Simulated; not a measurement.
The numbers below are computed, except where a source is named.
All-electron atom: Ts in [Rn] 5f14 6d9 7s2 7p5 7d1 (a chosen configuration; the ground configuration is not known). Code: a radial shooting solver on a logarithmic mesh with Libxc functionals. Model: non-relativistic Kohn-Sham, LDA (Slater exchange, Perdew-Wang correlation), spin-polarised, spherical densities, point nucleus; open shells are filled with parallel spins first (spin-orbit coupling, left out, can overturn this in heavy ions); relativity is left out, which matters for an element this heavy.

Normalised radial functions P(r) = r R(r), r in bohr:

| r | 7p up | 7d down |
|---|---|---|
| 0.002908 | 0.0056 | 0.0001 |
| 0.004102 | 0.0103 | 0.0002 |
| 0.005787 | 0.0185 | 0.0004 |
| 0.008228 | 0.0322 | 0.0011 |
| 0.01161 | 0.0517 | 0.0027 |
| 0.0165 | 0.0758 | 0.0063 |
| 0.02328 | 0.0931 | 0.0136 |
| 0.03284 | 0.0831 | 0.0261 |
| 0.04669 | 0.0207 | 0.0426 |
| 0.06586 | -0.0793 | 0.0516 |
| 0.09365 | -0.1269 | 0.0318 |
| 0.1321 | -0.0129 | -0.0239 |
| 0.1863 | 0.1601 | -0.0686 |
| 0.2649 | 0.0795 | -0.0226 |
| 0.3737 | -0.2018 | 0.0795 |
| 0.5314 | -0.1306 | 0.0700 |
| 0.7496 | 0.2760 | -0.0786 |
| 1.057 | 0.2856 | -0.1585 |
| 1.503 | -0.2595 | -0.0292 |
| 2.121 | -0.6827 | 0.1991 |
| 3.016 | -0.6179 | 0.3659 |
| 4.254 | -0.3102 | 0.4023 |
| 6 | -0.0886 | 0.3498 |
| 8.532 | -0.0123 | 0.2581 |
| 12.03 | -0.0007 | 0.1543 |
| 17.11 | 0.0000 | 0.0639 |
| 24.14 | 0.0000 | 0.0171 |

7p up: eigenvalue -9.783 eV, 5 radial nodes at r = 0.0504, 0.135, 0.292, 0.596, 1.30 bohr, <r> = 2.75 bohr, 90 % of the charge inside 3.98 bohr. 7d down (empty): eigenvalue -0.414 eV, 4 radial nodes at r = 0.116, 0.286, 0.635, 1.58 bohr, <r> = 6.40 bohr, 90 % of the charge inside 10.9 bohr.

The calculation behind this took 0.33 s of wall time on one thread (processor not recorded).
